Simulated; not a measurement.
Reaction (hydrogenolysis of a Zn–F bond): `F[CH2][Zn][F]` + H₂ → `F[CH2][ZnH]` + H–F

Calculated with an electronic-structure code (gas phase, PBE0-D4/def2-TZVP geometries, no zero-point term in ΔE). CCSD(T)/CBS adds triple-zeta CCSD(T) − MP2 to the extrapolated MP2 energy (def2 sets, frozen cores). This one scheme is used for every species. DFT in def2-TZVPP. Scalar relativity is left out up to krypton. One conformer a species, not always the lowest.

Problem. Is it downhill or uphill in electronic energy at CCSD(T)/CBS, and by how much? (Best estimate.)

Solution. Computed: Uphill: ΔE = +68.8 kJ/mol.

Problem. What do these levels give: r2SCAN-D4, ωB97M-V, PBE-QIDH, MP2/def2-TZVPP, CCSD/def2-TZVPP, MP2/CBS(def2)? (Estimate.)

Solution. Computed: r2SCAN-D4 73.5, ωB97M-V 63.8, PBE-QIDH 60.8, MP2/def2-TZVPP 65.9, CCSD/def2-TZVPP 59.6, MP2/CBS(def2) 73.6 kJ/mol.

Largest T1 diagnostic among the species: 0.016.

From BLYP to BHLYP (50 % exact exchange), in def2-TZVPP and without D4, ΔE moves by −11.7 kJ/mol. Leaving LDA and LC-ωPBE aside and taking each functional with its dispersion term where it has one, the values, not all of them listed here, spread over 16.2 kJ/mol, from HSE06-D4 to BLYP-D4. LDA lies −7.4 kJ/mol from PBE without D4. At CCSD(T), def2-SVP lies −4.0 kJ/mol from the extrapolated value and def2-TZVPP −7.7 kJ/mol.

Wall-clock times of runs on species here (2 to 6 atoms): CCSD(T)/def2-SVP single point (2 runs), 0.1 to 0.15 s each; PBE0-D4/def2-TZVP vibrational analysis (4 runs), 0.15 to 56 s each. They ran on 2 threads of Arm Neoverse V1 or Intel Xeon Platinum 8175M (where recorded). Some hosts were shared, and the program was a development build.
